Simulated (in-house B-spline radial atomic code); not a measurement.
Configurations of Cf7+, with energies counted from [Rn] 5f5. Method: Dirac-Hartree-Fock, average of configuration, Fermi nucleus of rms radius 5.84348 fm. Calculated with a radial B-spline atomic code at the basis-set limit. Energies include first-order Breit, QED and recoil terms.

Occupations are held fixed; configurations that lie above the ionisation limit could autoionise.

```
                 configuration  E - E(ref) (eV)  highest orbital  its <r> (bohr)
                  [Rn] 5f4 7s1           40.307            7s1/2           2.377
                  [Rn] 5f4 8s1           69.327            8s1/2           3.947
                  [Rn] 5f4 5g1           74.864            5g7/2           3.009
                  [Rn] 5f4 8p1           74.958            8p3/2           4.539
[Xe] 4f14 5d10 5f5 6s2 6p5 8s1           78.562            8s1/2           3.966
[Xe] 4f14 5d10 5f5 6s2 6p5 9s1            92.47            9s1/2           5.885
                  [Rn] 5f4 9g1           99.993            9g7/2           12.81
 [Xe] 4f14 5d9 5f5 6s2 6p6 9p1           222.55            9p3/2           6.593
[Xe] 4f14 5d9 5f5 6s2 6p6 10s1            227.4           10s1/2           8.141
```

(1) Order these further configurations by energy, lowest first.
A. [Xe] 4f14 5d9 5f5 6s2 6p6 7s1
B. [Xe] 4f14 5d10 5f5 6s2 6p5 10g1
C. [Xe] 4f14 5d10 5f5 6s2 6p5 7g1
D. [Rn] 5f4 9d1
E. [Xe] 4f14 5d9 5f5 6s2 6p6 9s1

(2) How far above the reference does [Xe] 4f14 5d10 5f5 6s2 6p5 9g1 lie?

(3) How far above the reference does [Rn] 5f4 9s1 lie?

(4) How far above the reference does [Xe] 4f14 5d9 5f5 6s2 6p6 7g1 lie?

Results:

(1) D (90.629 eV), C (101.52 eV), B (111.27 eV), A (176.26 eV), E (219.41 eV).

(2) 109.07 eV; its least bound orbital is 9g7/2 with <r> = 12.9 bohr.

(3) 83.341 eV; its least bound orbital is 9s1/2 with <r> = 5.863 bohr.

(4) 228.44 eV; its least bound orbital is 7g7/2 with <r> = 7.057 bohr.

Run times: 20 timed runs behind this needed 1.8 to 3.8 s of wall time each (median 3.1 s), on one thread (processor not recorded).
